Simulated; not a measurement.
Program: an electronic-structure code. Geometries: PBE0-D4/def2-TZVP. ΔE: electronic, gas phase. CCSD(T)/CBS is the MP2 limit (def2-TZVPP, def2-QZVPP) plus CCSD(T) − MP2 in def2-TZVPP, frozen cores. Functionals use def2-TZVPP. Each species was taken in one conformer, which may not be the lowest.

Consider the formal exchange of groups at the Si–Si bond: `CS[SiH2][SiH3]` + `N[SiH]1C[SiH2]1` → `N[Si@@H]1C[Si@H]1[SiH3]` + `CS[SiH3]`.

```csv
level,ΔE (kcal/mol)
PBE0,-2.5
MP2/CBS(def2),-3.0
```

Question: What does CCSD(T)/CBS give? (An estimate is asked.)

Answer: The calculation gave: -2.7 kcal/mol. The listed levels differ from it by 0.2, -0.3 kcal/mol.

Largest T1 diagnostic among the species: 0.013.

In def2-TZVPP, CCSD(T) changes the Hartree–Fock value by −0.8 kcal/mol (the triples alone add −0.3 kcal/mol) and MP2 changes it by −1.1 kcal/mol.

CCSD(T)/CBS has its own doubt, a few kJ/mol and more with outer-core shells, so smaller differences from it don't rank the levels.

Wall times of runs on species here: CCSD(T)/def2-TZVPP single point (4 runs), 16 s to 15 min each. They ran on 2 to 4 threads of various Arm Neoverse and Intel Xeon processors. Shared hosts; development build.
